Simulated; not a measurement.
Reactions of C4H8BN, SMILES `BC(=CC)N=C`.

Computed with an electronic-structure code on PBE0-D4/def2-TZVP structures; ΔE is electronic, products minus reactants. CCSD(T)/CBS adds triple-zeta CCSD(T) − MP2 to the extrapolated MP2 energy (def2 sets, frozen cores). This one scheme is used for every species, atoms too. Double bonds are as drawn, so ΔE can hold a change between cis and trans. Open shells (•) are unrestricted, without spin–orbit coupling. Spin–orbit coupling would lower the free atoms: a little for B, C. One conformer a species, not always the lowest.

Q: Order these by ΔE at CCSD(T)/CBS, lowest first. (Best estimate.)
A. `B/C(=C\C)N=C` → `BCC1CC=N1`
B. `B/C(=C\C)N=C` → B• + 4 C• + 8 H• + N•
C. `B/C(=C\C)N=C` + H₂ → `B/C=C/C` + `C=N`
D. `B/C(=C\C)N=C` + H₂O → `B/C(O)=C/C` + `C=N`

A: C (-0.67 eV), D (+0.17 eV), A (+0.31 eV), B (+58.47 eV).

Largest T1 diagnostic: 0.014, for B•.

Wall times of runs on species here: PBE0-D4/def2-TZVP relaxation (7 runs), 0.15 to 96 s each. They ran on 2 to 4 threads of various Arm Neoverse and Intel Xeon processors (where recorded). Some shared hosts; development build.
